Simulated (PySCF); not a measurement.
# Si3GeH10O2

Si3GeH10O2 is a small molecule, neutral, singlet. The structure, one conformer, was relaxed in the gas phase by PBE0-D3(BJ)/def2-SVP. No frequency run checks that it is a minimum.

SMILES: [SiH3]O[SiH]([SiH3])[O][GeH3]

Coordinates in Å:
```
Si1    -0.527    0.197   -1.173
Si2     0.390   -1.952   -1.434
O3     -1.709    0.067   -0.014
Si4    -2.064    0.370    1.577
O5      0.630    1.283   -0.710
Ge6     2.025    1.302    0.398
H7     -1.161    0.722   -2.413
H8      1.539   -1.947   -2.393
H9      0.886   -2.447   -0.110
H10    -0.648   -2.905   -1.936
H11    -1.168   -0.430    2.468
H12    -1.880    1.818    1.893
H13    -3.481   -0.019    1.824
H14     2.871    0.043    0.126
H15     1.490    1.300    1.841
H16     2.798    2.587    0.080
```

Shieldings: GIAO PBE0/pcSseg-1. Shifts are against computed references at the same level: H TMS (σ 31.27 ppm), Si TMS (σ 352.0 ppm). Core levels by delta-SCF with SCAN, pcX-2 on the ionised atom and pcseg-1 elsewhere, spin-free X2C (2p3/2 is the spin-free 2p value less a third of a first-order spin-orbit splitting); from the vacuum level, for chosen atoms.

Q: Give the shieldings and core levels atom by atom.

A: 
```json
{"atoms": "Si1", "bonded to": "2 O + 1 Si + 1 H", "σ (ppm)": "362.0", "δ (ppm)": "-10.0", "core level (eV)": "2p3/2 107.35"}
{"atoms": "Si2", "bonded to": "1 Si + 3 H", "σ (ppm)": "468.3", "δ (ppm)": "-116.3", "core level (eV)": "2p3/2 106.37"}
{"atoms": "O3", "bonded to": "2 Si", "σ (ppm)": "276.9", "δ (ppm)": "-", "core level (eV)": "1s 537.66"}
{"atoms": "Si4", "bonded to": "1 O + 3 H", "σ (ppm)": "392.5", "δ (ppm)": "-40.5", "core level (eV)": "2p3/2 107.52"}
{"atoms": "O5", "bonded to": "1 Ge + 1 Si", "σ (ppm)": "280.8", "δ (ppm)": "-", "core level (eV)": "1s 537.33"}
{"atoms": "Ge6", "bonded to": "1 O + 3 H", "σ (ppm)": "1413.1", "δ (ppm)": "-", "core level (eV)": "-"}
{"atoms": "H7", "bonded to": "1 Si", "σ (ppm)": "25.77", "δ (ppm)": "5.50", "core level (eV)": "-"}
{"atoms": "H8 H9 H10", "bonded to": "1 Si", "σ (ppm)": "27.93", "δ (ppm)": "3.34", "core level (eV)": "-"}
{"atoms": "H11 H12 H13", "bonded to": "1 Si", "σ (ppm)": "26.20", "δ (ppm)": "5.06", "core level (eV)": "-"}
{"atoms": "H14 H15 H16", "bonded to": "1 Ge", "σ (ppm)": "26.00", "δ (ppm)": "5.27", "core level (eV)": "-"}
```

Values are those of this one static structure, with the three H of a rotating XH3 group averaged; atoms that internal rotation interchanges would show their mean in an NMR spectrum.

Q: Which of Si1, Si2, Si4 holds its core electrons tightest, and by how much against the loosest?

A: Si4 (bonded to 1 O + 3 H), by 1.15 eV over Si2 (bonded to 1 Si + 3 H).

Q: By CAM-B3LYP/def2-SVPD (TDDFT singlets, Tamm-Dancoff triplets, ionisation by delta-SCF), where does absorption start, and what does vertical ionisation take?

A: The lowest singlet lies at 6.31 eV (f 0.011), the strongest of the first 6 at 7.48 eV (f 0.047), the lowest triplet at 5.71 eV; vertical ionisation takes 9.54 eV.

Shieldings and excitations lack spin-orbit coupling, which matters at and next to atoms heavier than Zn.

The 3 runs behind this took 3.7 min in all, one thread each of Arm Neoverse V1 on a shared host, launched as `OMP_NUM_THREADS=1 python cluster_run.py task.json out`.
